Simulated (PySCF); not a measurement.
Excitations are Tamm–Dancoff values on a coarser integration grid. The basis has no diffuse functions, so Rydberg states are missing or too high.

**C9H8, SMILES `C1=Cc2ccccc2C1` (charge 0, multiplicity 1)**

Level of theory: ωB97X-D3(BJ)/def2-TZVP // PBE0-D3(BJ)/def2-SVP run with PySCF.

```
Property                                                           Result
------------------------------------------------  -----------------------
HOMO                                                             -8.41 eV
dipole moment                                                      0.72 D
LUMO                                                              1.30 eV
HOMO–LUMO gap                                                     9.71 eV
S1 excitation (TDA)                                               5.19 eV
S1 oscillator strength                                              0.001
brightest of the four lowest singlets (TDA)                       6.95 eV
T1 excitation (TDA)                                               3.44 eV
S1–T1 gap (TDA)                                                   1.75 eV
vertical ionisation energy (Delta-SCF)                            8.13 eV
adiabatic ionisation energy (no zero-point term)                  7.98 eV
hole reorganisation energy (four-point)                          0.351 eV
total energy                                                 -348.0550 Ha
cost                                              roughly 13 core-minutes
```

Bonds (Å): C1–C2 1.348, C1–C9 1.501, C1–H10 1.091, C2–C3 1.462, C2–H11 1.091, C3–C4 1.395, C3–C8 1.411, C4–C5 1.395, C4–H12 1.093, C5–C6 1.397, C5–H13 1.093, C6–C7 1.398, C6–H14 1.093, C7–C8 1.388, C7–H15 1.093, C8–C9 1.502, C9–H16 1.105, C9–H17 1.105. Bond angles (°): C2–C1–C9 110.7, C2–C1–H10 125.9, C9–C1–H10 123.5, C1–C2–C3 109.5, C1–C2–H11 126.0, C3–C2–H11 124.4, C2–C3–C4 131.4, C2–C3–C8 108.1, C4–C3–C8 120.5, C3–C4–C5 118.7, C3–C4–H12 120.7, C5–C4–H12 120.6, C4–C5–C6 120.8, C4–C5–H13 119.7, C6–C5–H13 119.5, C5–C6–C7 120.7, C5–C6–H14 119.6, C7–C6–H14 119.7, C6–C7–C8 118.8, C6–C7–H15 120.3, C8–C7–H15 120.9, C3–C8–C7 120.6, C3–C8–C9 108.7, C7–C8–C9 130.8, C1–C9–C8 103.1, C1–C9–H16 111.9, C1–C9–H17 111.9, C8–C9–H16 112.1, C8–C9–H17 112.1, H16–C9–H17 106.0.
